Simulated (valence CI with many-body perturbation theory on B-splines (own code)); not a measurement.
**From CI to CI+MBPT in Md²⁷⁺**

Computed by relativistic CI+MBPT: six valence electrons over a frozen Dirac-Fock core [Xe] 4f14, radial functions for each j: 7 s, 7 p, 8 d, 6 f, 4 g, 1 h, with the one-electron correlation potential Σ1 (screened to all orders), the two-electron term Σ2, the three-electron term Σ3, Breit, model QED; selected single and double excitations, second order for the rest, scaled by the run's own slope (own B-spline code, finite nucleus).

The last digits are not significant, and no measured levels were compared; by estimate large intervals hold to a few tenths of a per cent, small ones and those within an open d or f shell to about a per cent. Not all symmetries were solved, so the list stops early. Among the levels kept, up to 530 cm⁻¹ of a level comes from second order outside the variational space, and about a tenth of that is noise between levels of different J, which matters for small intervals. Only levels of the ground parity were solved; by the run's estimate the other parity begins above the list, which can be wrong where configurations are misplaced.

Each rung adds one term. CI alone is the Dirac-Coulomb CI over the frozen core; QED comes last and gives the full result, which names the levels. Energies are above (5d3/2^4 5d5/2^2) J=4 on the same rung, in eV.

Levels are named by their leading jj configuration (3d3/2^4 stands for four electrons in 3d with j = 3/2), which in mixed levels can hold well under half, so a name can repeat and another be missing.

```json
{"Level": "(5d3/2^4 5d5/2^2) J=2", "CI alone": "1.880", "Σ1": "+0.0009", "Σ2": "+0.0595", "Σ3": "-0.0960", "Breit": "+0.0143", "QED": "+0.0003", "Full": "1.859"}
{"Level": "(5d3/2^4 5d5/2^2) J=0", "CI alone": "6.392", "Σ1": "+0.0105", "Σ2": "+0.2738", "Σ3": "-0.1753", "Breit": "+0.0277", "QED": "+0.0024", "Full": "6.531"}
{"Level": "(5d3/2^3 5d5/2^3) J=3", "CI alone": "17.010", "Σ1": "+0.2015", "Σ2": "+0.2678", "Σ3": "+0.0131", "Breit": "-0.2600", "QED": "+0.0454", "Full": "17.278"}
{"Level": "(5d3/2^3 5d5/2^3) J=4", "CI alone": "17.605", "Σ1": "+0.1970", "Σ2": "+0.1673", "Σ3": "+0.0062", "Breit": "-0.2648", "QED": "+0.0442", "Full": "17.755"}
```

The middle columns are the shifts that each term adds.

Q: How does the ionisation energy move along the ladder, and which term matters most?

A: CI alone 790.82, + Σ1 792.94, + Σ2 795.62, + Σ3 795.67, + Breit 795.38, + QED 795.42 eV. The largest step is Σ2, 2.68 eV. NIST lists 794 ± 4 eV (theoretical).

Run time: the run behind this took 36 min of wall time on one thread of Intel Xeon at 2.3 GHz. The host was shared with other jobs, which can slow a run.
